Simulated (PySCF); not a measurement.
C2H6ClFSi2, SMILES FC(=C)[Si@H]([SiH3])Cl. Heavy atoms are numbered as in [CH2:1]=[C:2]([F:3])[Si@H:4]([SiH3:5])[Cl:6]. Hydrogens are named by the atom that carries them.

The structure is a stationary point at PBE0-D3(BJ)/def2-SVP. The structure was generated by enumeration; whether it is a known compound was not checked. One conformer was computed; it need not be the lowest.

Calculation: PBE/def2-TZVP run with PySCF.

ESP charges are fitted to the potential on shells at 1.4 to 2.0 van der Waals radii. Atomic charges (e), one atom of each kind:

```
atom        meta-Löwdin  Löwdin  Mulliken  ESP fit    IAO
----------  -----------  ------  --------  -------  -----
C1 (CH2)          -0.30   -0.21     -0.29    -0.57  -0.36
C2                 0.06   -0.45      0.13     0.28   0.02
F3                -0.24    0.20     -0.16    -0.14  -0.25
Si4 (SiH)          0.54   -0.09      0.27     0.02   0.63
Si5 (SiH3)         0.16    0.12      0.02     0.09   0.25
Cl6               -0.28    0.23     -0.22    -0.10  -0.30
H on C1            0.15    0.14      0.14     0.21   0.18
H on Si4          -0.07   -0.01     -0.01     0.02  -0.10
H on Si5          -0.05   -0.02      0.00    -0.01  -0.08
```

### Question
Give the Mayer and Wiberg (Löwdin basis) orders of the bonds. (Estimate from the structure and the level; the computed values follow.)

### Answer

```tsv
bond	Mayer	Wiberg
C1–C2	1.83	2.14
C2–F3	1.02	1.72
C2–Si4	0.99	1.06
Si4–Si5	0.94	1.12
Si4–Cl6	1.14	1.78
```
